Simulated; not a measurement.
## Ligand exchange: SnH3Br + C4H11N → SnH3(NH2) + C4H9Br

Species: SnH3Br `[Br][SnH3]`, singlet; C4H11N (tert-butylamine) `CC(C)(C)N`, singlet; SnH3(NH2), singlet; C4H9Br (2-bromo-2-methylpropane) `CC(C)(C)Br`, singlet. The partners trade Br for NH2: Sn–Br and C–NH2 bonds give way to Sn–NH2 and C–Br.

Shapes, held fixed at every level: PBE0-D4/def2-TZVP. Flexible molecules stand in one conformer, not always the lowest. Programs: an electronic-structure code. The zero-point and thermal change to 298 K, harmonic and unscaled (PBE0-D4/def2-TZVP), is -5.1 kJ/mol.

```json
{"level": "HF/def2-SVP", "kind": "Hartree–Fock", "ΔH(298 K) (kJ/mol)": "+124.6", "less CCSD(T)/def2-TZVPP": "+45.3"}
{"level": "HF/def2-TZVPP", "kind": "Hartree–Fock", "ΔH(298 K) (kJ/mol)": "+107.5", "less CCSD(T)/def2-TZVPP": "+28.2"}
{"level": "PBE0-D4/def2-TZVPP", "kind": "global hybrid", "ΔH(298 K) (kJ/mol)": "+91.3", "less CCSD(T)/def2-TZVPP": "+12.0"}
{"level": "wB97M-V/def2-TZVPP", "kind": "range-separated hybrid", "ΔH(298 K) (kJ/mol)": "+89.2", "less CCSD(T)/def2-TZVPP": "+9.9"}
{"level": "wB97X-V/def2-TZVPP", "kind": "range-separated hybrid", "ΔH(298 K) (kJ/mol)": "+90.1", "less CCSD(T)/def2-TZVPP": "+10.8"}
{"level": "MP2/def2-SVP", "kind": "perturbation theory", "ΔH(298 K) (kJ/mol)": "+102.8", "less CCSD(T)/def2-TZVPP": "+23.5"}
{"level": "CCSD/def2-TZVPP", "kind": "coupled cluster or CI", "ΔH(298 K) (kJ/mol)": "+84.0", "less CCSD(T)/def2-TZVPP": "+4.7"}
{"level": "CCSD(T)/def2-TZVPP", "kind": "coupled cluster or CI", "ΔH(298 K) (kJ/mol)": "+79.3", "less CCSD(T)/def2-TZVPP": "0.0"}
```

The highest level, CCSD(T)/def2-TZVPP, gives ΔH(298 K) = +79.3 kJ/mol; the levels span +79.3 to +124.6. The column of differences is taken from that level and isn't an error. No measured value is set beside it here. For atoms past krypton def2 sets carry core potentials with scalar relativity. Relativity is left out for Br. Outer-core shells of Br, Sn are correlated, in sets that cover them unevenly. CCSD(T)/def2-TZVPP lies outside the range of all other levels here, so it shouldn't be taken on trust.

Time and hardware: 24 timed runs behind this (inputs of 5 to 16 atoms) took 1.5 s to 10 min of wall time each (median 8.8 s), on 2 to 4 threads of AMD EPYC 7R13 (where recorded), plus one NVIDIA H100 GPU for 6 of the runs. Of these: CCSD(T)/def2-SVP single point (4 runs), 1.5 to 10 s each on 2 to 4 threads, plus one NVIDIA H100 GPU for one of the runs; PBE0-D4/def2-TZVP vibrational analysis (4 runs), 31 s to 5.1 min each on 2 to 4 threads, plus one NVIDIA H100 GPU for one of the runs. This isn't a like-for-like benchmark. Some hosts and some GPUs were shared with other jobs. The program was a development build.
